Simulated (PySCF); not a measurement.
PySCF job for Al(F)2(OH)(NH3) (AlF2H4NO), SMILES N.[OH][Al]([F])[F] (of its parts, which are bonded in the computed structure), neutral, multiplicity 1, IEF-PCM-M06-2X/def2-SVP. Geometry optimised at r2SCAN-D4/def2-SVP. The values are those of a single conformer.

```python
import numpy as np
from pyscf import gto, scf, dft
from pyscf.solvent import pcm

mol = gto.M(
    atom='''
    Al   -0.02374599   -0.25495139   -0.00000001
    F     0.78002459   -0.68972966   -1.40661487
    F     0.78002463   -0.68972966    1.40661486
    O    -1.73708235   -0.20740102    0.00000002
    H    -2.32016787   -0.96870169    0.00000002
    N     0.23992911    1.72847794   -0.00000000
    H    -0.68744928    2.16117259    0.00000001
    H     0.74651358    2.04844682    0.82814525
    H     0.74651357    2.04844682   -0.82814528
    ''',
    basis='def2-SVP',
    charge=0,
    spin=0,
    max_memory=1600,
    verbose=3,
)
mf = dft.RKS(mol, xc='m06-2x').density_fit(auxbasis='def2-universal-jkfit')
mf.grids.level = 4
mf.conv_tol = 1e-9
mf.max_cycle = 100
mf.kernel()
res = {}
for name, eps in {'water': 78.355, 'acetone': 20.493, 'diethylether': 4.24}.items():
    s = mf.PCM()
    s.with_solvent.method, s.with_solvent.eps, s.with_solvent.lebedev_order = 'IEF-PCM', eps, 29
    s.kernel(mf.make_rdm1())
    res[name] = (s.e_tot, eps, s.dip_moment(), s.mo_energy, s.converged)
    print(f'{name}: electrostatic solvation free energy {(s.e_tot - mf.e_tot) * 627.509474:.3f} kcal/mol')
```

Log of the run:

```
converged SCF energy = -574.285573504762

WARN: PCM is an experimental feature. It is still in testing.
Features and APIs may be changed in the future.

converged SCF energy = -574.315133237766
Dipole moment(X, Y, Z, Debye): -0.89635,  5.44827, -0.00000
water: electrostatic solvation free energy -18.549 kcal/mol

WARN: PCM is an experimental feature. It is still in testing.
Features and APIs may be changed in the future.

converged SCF energy = -574.313661413228
Dipole moment(X, Y, Z, Debye): -0.89421,  5.42407, -0.00000
acetone: electrostatic solvation free energy -17.625 kcal/mol

WARN: PCM is an experimental feature. It is still in testing.
Features and APIs may be changed in the future.

converged SCF energy = -574.306648138963
Dipole moment(X, Y, Z, Debye): -0.88115,  5.30419, -0.00000
diethylether: electrostatic solvation free energy -13.225 kcal/mol
```

The calculation finished and met its thresholds.

Cost: around 2.7 core-minutes (rough).
